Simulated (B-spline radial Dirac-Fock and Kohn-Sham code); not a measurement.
Core and valence levels of Cm³⁹⁺

System: curium as Cm³⁹⁺, [Kr] 4d10 4f11; nuclear rms radius 5.8153 fm (A = 247).

These are calculated numbers from an atomic code on a B-spline grid; the model is relaxed Dirac-Fock hole states (ΔSCF) with Breit and QED corrections and a finite nucleus. Correlation energy is missing from these numbers. Energies are counted from the vacuum level.

All terms are in eV, carry their sign (relaxation lowers the binding energy) and add up to the binding energy; ⟨r⟩ is the mean radius of the orbital in the initial state.

```csv
subshell,−ε (Koopmans),relaxation,Breit,self-energy,vacuum polarisation,binding energy,⟨r⟩ (bohr)
K (1s),130643.4,-86.45,-556.79,-406.95,108.35,129701.6,0.013
L1 (2s),26147.7,-43.94,-71.30,-68.67,17.75,25981.5,0.053
L2 (2p1/2),25279.0,-49.87,-117.82,-7.61,2.46,25106.1,0.043
L3 (2p3/2),20530.4,-43.15,-61.03,-6.49,-0.49,20419.3,0.053
M1 (3s),7803.9,-18.30,-15.05,-16.31,4.22,7758.5,0.137
M2 (3p1/2),7409.7,-19.82,-24.86,-2.31,0.66,7363.4,0.129
M3 (3p3/2),6286.0,-16.60,-12.30,-1.84,-0.14,6255.1,0.148
M4 (3d3/2),5674.6,-19.92,-11.19,0.88,-0.16,5644.2,0.127
M5 (3d5/2),5453.4,-18.85,-7.65,0.33,-0.15,5427.1,0.133
N1 (4s),3029.7,-3.83,-4.23,-4.67,1.21,3018.2,0.293
N2 (4p1/2),2848.1,-4.04,-6.78,-0.64,0.19,2836.8,0.290
N3 (4p3/2),2529.1,-3.02,-3.18,-0.52,-0.04,2522.3,0.322
N4 (4d3/2),2241.6,-3.38,-2.64,0.22,-0.04,2235.7,0.314
N5 (4d5/2),2181.7,-3.06,-1.70,0.07,-0.04,2177.0,0.324
"N6,7 (4f)",1808.0,-3.75,-0.56,0.17,-0.03,1803.8,0.306
```

For the deepest level, K (1s), the Breit terms make up -0.429 % of the binding energy, QED -0.230 % and orbital relaxation -0.067 %.

Going to the tabulated ground configuration of the next ion removes an electron from N6,7 (4f), computed at 1803.8 eV. NIST lists 1730 ± 90 eV as the ionisation energy of this species (theoretical), -73.79 eV from the computed value, within the stated uncertainty.
